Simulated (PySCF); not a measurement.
**Correlation energy of Hs⁷²⁺ (hassium, charge +72)**

Starting occupation: [Kr]. All numbers are calculated (PySCF 2.14, X2C-1e with screened-nucleus spin-orbit coupling, Gaussian nucleus, in an even-tempered Gaussian basis (17 s from 6.5 bohr⁻², ratio 2.6; 16 p from 8.5 bohr⁻², ratio 2.6; 11 d from 8.5 bohr⁻², ratio 2.6; 5 f from 8.7 bohr⁻², ratio 2.8)). Frozen: [Ar] 3d10; 8 electrons correlated; the 110 highest virtual spinors left out.

MP2 pair energies summed by pair of shells (mhartree):

```tsv
pair	energy	share (%)
4p3/2-4p3/2	-146.67	44.2
4p1/2-4p3/2	-100.56	30.3
4p3/2-4s1/2	-32.46	9.8
4p1/2-4p1/2	-24.25	7.3
4p1/2-4s1/2	-16.65	5.0
4s1/2-4s1/2	-10.91	3.3
```

Total MP2 correlation energy: -331.51 mhartree.

The virtual space was cut to 74 spinors, which keep -326.71 of the -331.51 mhartree of MP2 correlation.

```json
{"level": "CCSD", "correlation energy (mhartree)": "-342.14"}
{"level": "(T)", "correlation energy (mhartree)": "-0.98"}
{"level": "CCSD(T)", "correlation energy (mhartree)": "-343.12"}
```

Diagnostics: T1 = 5.9e-05, largest double amplitude 0.025.

Cost of the coupled-cluster step: 86 s of wall time on 1 thread of Neoverse-V1 (shared host), for 8 occupied and 74 virtual spinors.

Iterations:

```
Init t2, MP2 energy = -0.326708395521848
CCSD nocc = 8, nmo = 82
Init t2, MP2 energy = -0.326708395521848
Init E_corr(GCCSD) = -0.326708395521848
cycle = 1  E_corr(GCCSD) = -0.340686479678998  dE = -0.0139780842  norm(t1,t2) = 0.00546332
cycle = 2  E_corr(GCCSD) = -0.34193778018357  dE = -0.0012513005  norm(t1,t2) = 0.000954263
cycle = 3  E_corr(GCCSD) = -0.342150406495748  dE = -0.000212626312  norm(t1,t2) = 0.000219075
cycle = 4  E_corr(GCCSD) = -0.342141092190347  dE = 9.3143054e-06  norm(t1,t2) = 1.27285e-05
cycle = 5  E_corr(GCCSD) = -0.342141420477889  dE = -3.28287542e-07  norm(t1,t2) = 8.29614e-07
cycle = 6  E_corr(GCCSD) = -0.342141407878773  dE = 1.25991154e-08  norm(t1,t2) = 4.98813e-08
cycle = 7  E_corr(GCCSD) = -0.342141407775783  dE = 1.02990061e-10  norm(t1,t2) = 1.91177e-09
GCCSD converged
E(GCCSD) = -38021.55299363956  E_corr = -0.3421414077757833
```

At this charge the one-electron X2C treatment keeps the bare 1/r₁₂, with no two-electron picture change or Breit term. The effect here is smaller than on the frozen 1s shell.
